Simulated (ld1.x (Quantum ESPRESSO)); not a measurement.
**Building the RRKJ potential for Pa (Z = 91) (PBE, scalar-relativistic).**

ld1.x (Quantum ESPRESSO) 7.5 input, shortened:

```
&input
   title='Pa', zed=91., rel=1, dft='PBE', iswitch=3,
   config='[Rn] 5f2 6d1.5 7s1.5 7p0'
 /
 &inputp
   pseudotype=2, tm=.false., rho0=0.02, lloc=1,
   nlcc=.true., rcore=0.95
 /
4
7S  1  0   1.50   0.00  3.50  3.50  0.0
6D  3  2   1.50   0.00  2.90  2.90  0.0
5F  4  3   2.00   0.00  1.30  1.30  0.0
6P  2  1   6.00   0.00  3.05  3.05  0.0
 &test
   configts(1)='5f2 6p6 6d1.5 7s1.5 7p0'
 /
```

All-electron outer shells of the reference configuration (PBE, scalar-relativistic, ld1.x):

| shell | level (eV) | outermost node (bohr) | outermost maximum (bohr) |
| --- | --- | --- | --- |
| 5d | -92.68 | 0.43 | 0.82 |
| 6s | -45.23 | 0.80 | 1.39 |
| 6p | -22.00 | 0.91 | 1.65 |
| 7s | -3.99 | 1.80 | 3.58 |
| 6d | -2.13 | 1.10 | 2.49 |
| 5f | -1.94 | 0.45 | 1.11 |
| 7p | -1.10 | 2.28 | 5.15 |

(1) Does this generation succeed?

Answers

(1) No. ld1.x (Quantum ESPRESSO) 7.5 stopped with "compute_chi: n is too large": the Bessel-function wave could not be built (negative determinant in compute_phi), and the routine for χ then failed on it.

The run behind this lasted 0.18 s of wall time on one thread (processor not recorded).
